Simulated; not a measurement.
Ionisation of neutral californium, [Rn] 5f10 7s2, to [Rn] 5f10 7s1 as the strength of local exchange is varied. Calculated with a radial shooting solver on a logarithmic mesh with Libxc functionals: scalar-relativistic Kohn-Sham, Slater X-alpha exchange (alpha = 2/3 is LDA exchange), no correlation, spin-polarised, spherical densities, finite nucleus; open shells are filled with parallel spins first (spin-orbit coupling, left out, can overturn this in heavy ions); Fermi nuclear charge, rms radius 5.84 fm (estimated from 0.836 A^(1/3) + 0.57 fm).

| alpha | E(Cf) (hartree) | exchange (hartree) | IE (eV) | -e of the level emptied (eV) | <r> of it (bohr) |
|---|---|---|---|---|---|
| 0.667 | -32886.8774 | -503.8591 | 5.453 | 3.200 (7s) | 4.070 |
| 0.728 | -32933.4165 | -550.7677 | 5.720 | 3.476 (7s) | 4.002 |
| 0.73 | -32934.9435 | -552.3080 | 5.729 | 3.486 (7s) | 3.999 |
| 0.793 | -32983.0844 | -600.9028 | 6.015 | 3.784 (7s) | 3.931 |
| 0.923 | -33082.6582 | -701.6386 | 6.634 | 4.438 (7s) | 3.796 |
| 0.949 | -33102.6109 | -721.8602 | 6.762 | 4.574 (7s) | 3.770 |
| 1.002 | -33143.3231 | -763.1576 | 7.028 | 4.858 (7s) | 3.718 |

NIST Atomic Spectra Database: 6.282 eV (measured). The Delta-SCF value meets it near alpha = 0.85. Open shells are spherical and high-spin; term and fine-structure splittings are not resolved. Spin-orbit splitting is averaged out at the scalar-relativistic level.

Time and hardware: 14 timed runs behind this took 0.28 to 0.3 s of wall time each (median 0.29 s), on one thread (processor not recorded).
